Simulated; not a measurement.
Ionisation ladder of strontium, from Sr16+ to Sr23+. Each ion is in the ground configuration listed by NIST, and IE = E(next ion) - E(this ion). All-electron calculation, non-relativistic Kohn-Sham, SCAN, spin-unpolarised, spherical densities, point nucleus; meta-GGA in the generalised Kohn-Sham scheme; relativity is left out, which matters for an element this heavy. Program: a radial shooting solver on a logarithmic mesh with Libxc functionals.

species  configuration  E (hartree)  IE, Delta-SCF (eV)  -e(HOMO) (eV)  HOMO  <r> HOMO (bohr)  IE, NIST (eV)       kind  error (eV)
Sr16+         [Ar] 3d4  -3005.83205              611.17         585.31    3d            0.423            612     theory        -0.8
Sr17+         [Ar] 3d3  -2983.37201              663.88         637.28    3d            0.415            665     theory        -1.1
Sr18+         [Ar] 3d2  -2958.97486              718.04         690.71    3d            0.407            722     theory        -4.0
Sr19+         [Ar] 3d1  -2932.58744              773.56         745.58    3d            0.399            774     theory        -0.4
Sr20+             [Ar]  -2904.15963              935.02         909.25    3p            0.436            932  semi-emp.        +3.0
Sr21+     [Ne] 3s2 3p5  -2869.79815              986.79         960.84    3p            0.431            982  semi-emp.        +4.7
Sr22+     [Ne] 3s2 3p4  -2833.53443              1039.5         1013.0    3p            0.426           1038  semi-emp.        +1.5
Sr23+     [Ne] 3s2 3p3  -2795.33479              1092.3         1065.8    3p            0.422           1105  semi-emp.       -12.7

Reference values: NIST Atomic Spectra Database (exp. = measured, semi-emp. = semi-empirical, theory = theoretical value adopted there). Errors are taken from the NIST values before rounding. The ionisation energy per charge of the ion left behind rises most, in proportion, at Sr20+ ([Ar]), from 38.678 to 44.525 eV. Against the entries that are not theoretical the mean signed error is -0.1 % and the largest -1.1 %. Relativity is left out here, which matters for elements this heavy. Spin polarisation and multiplet splitting are left out, so open shells lie too high by an amount that depends on their filling.

Beside tabulated values, note that spin-unpolarised runs miss the spin-polarisation part of the exchange energy of open shells.

Timing: 9 timed runs behind this took 0.04 to 2.5 s of wall time each (median 0.04 s), on one thread (processor not recorded).
